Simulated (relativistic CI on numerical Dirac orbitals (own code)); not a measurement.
# Inner-shell lines of Ir⁴⁴⁺

Method of calculation: Dirac-Coulomb-Breit CI, separate exchange-only KLI orbitals for each configuration, a model potential for QED, valence Slater integrals scaled by 0.9 (own radial code, finite nucleus).

Configurations in the expansion (outside the closed core [Ar]): 3d10 4s2 4p3, 3d9 4s2 4p4, 3d9 4s2 4p3 4f, 3d9 4s2 4p3 5p, 3d9 4s 4p5, 3d10 4s 4p4. Levels of other configurations are missing.

The table holds the strongest lines. The upper levels have an inner-shell vacancy. Auger decay, open to those above the ionisation limit, is not computed, and radiative decays to configurations outside the model are missing too. Absolute energies can be off by a few tenths of a per cent, and at this charge the scaling can make term splittings too narrow, so close lines can change order. LS names give the leading component, which can be well under half, for lower levels too. Brackets number the levels in order of energy.

```
 E (eV)                        Upper                     Lower   A (s⁻¹)  gA (s⁻¹)
2278.89  3d9 4s2 4p3 4f 2F_5/2 [102]  3d10 4s2 4p3 2P°_3/2 [1]  1.75e+14  1.05e+15
2279.78  3d9 4s2 4p3 4f 2F_7/2 [259]  3d10 4s2 4p3 2D°_5/2 [3]  1.76e+14  1.41e+15
2279.82  3d9 4s2 4p3 4f 4P_5/2 [252]  3d10 4s2 4p3 4S°_3/2 [2]  1.65e+14  9.90e+14
2280.66  3d9 4s2 4p3 4f 2D_5/2 [394]  3d10 4s2 4p3 2P°_3/2 [7]  1.86e+14  1.12e+15
2280.76  3d9 4s2 4p3 4f 2D_5/2 [261]  3d10 4s2 4p3 2D°_5/2 [3]  1.76e+14  1.05e+15
2283.05  3d9 4s2 4p3 4f 2D_3/2 [396]  3d10 4s2 4p3 2P°_3/2 [7]  1.83e+14  7.30e+14
2353.40  3d9 4s2 4p3 4f 2P_3/2 [136]  3d10 4s2 4p3 2P°_3/2 [1]  4.12e+14  1.65e+15
2355.27  3d9 4s2 4p3 4f 2P_1/2 [137]  3d10 4s2 4p3 2P°_3/2 [1]  4.09e+14  8.19e+14
2355.35  3d9 4s2 4p3 4f 2D_5/2 [138]  3d10 4s2 4p3 2P°_3/2 [1]  4.03e+14  2.42e+15
2355.36  3d9 4s2 4p3 4f 4P_1/2 [338]  3d10 4s2 4p3 4S°_3/2 [2]  4.08e+14  8.17e+14
2355.97  3d9 4s2 4p3 4f 2F_7/2 [349]  3d10 4s2 4p3 2D°_5/2 [3]  3.81e+14  3.05e+15
2356.42  3d9 4s2 4p3 4f 2D_3/2 [352]  3d10 4s2 4p3 2P°_1/2 [4]  3.83e+14  1.53e+15
2356.53  3d9 4s2 4p3 4f 4P_3/2 [339]  3d10 4s2 4p3 4S°_3/2 [2]  3.72e+14  1.49e+15
2357.23  3d9 4s2 4p3 4f 2F_5/2 [342]  3d10 4s2 4p3 4S°_3/2 [2]  2.16e+14  1.30e+15
2357.47  3d9 4s2 4p3 4f 2P_3/2 [350]  3d10 4s2 4p3 2D°_5/2 [3]  3.88e+14  1.55e+15
2357.47  3d9 4s2 4p3 4f 2P_1/2 [425]  3d10 4s2 4p3 2P°_3/2 [7]  4.24e+14  8.48e+14
2357.77  3d9 4s2 4p3 4f 2D_5/2 [351]  3d10 4s2 4p3 2D°_5/2 [3]  3.88e+14  2.33e+15
2358.31  3d9 4s2 4p3 4f 2D_5/2 [426]  3d10 4s2 4p3 2P°_3/2 [7]  4.16e+14  2.50e+15
2358.95  3d9 4s2 4p3 4f 2P_1/2 [353]  3d10 4s2 4p3 2P°_1/2 [4]  4.14e+14  8.29e+14
2359.90  3d9 4s2 4p3 4f 2P_3/2 [427]  3d10 4s2 4p3 2P°_3/2 [7]  4.11e+14  1.64e+15
```

Cost: the run behind this took 1.4 s (wall time) on one thread (processor not recorded).
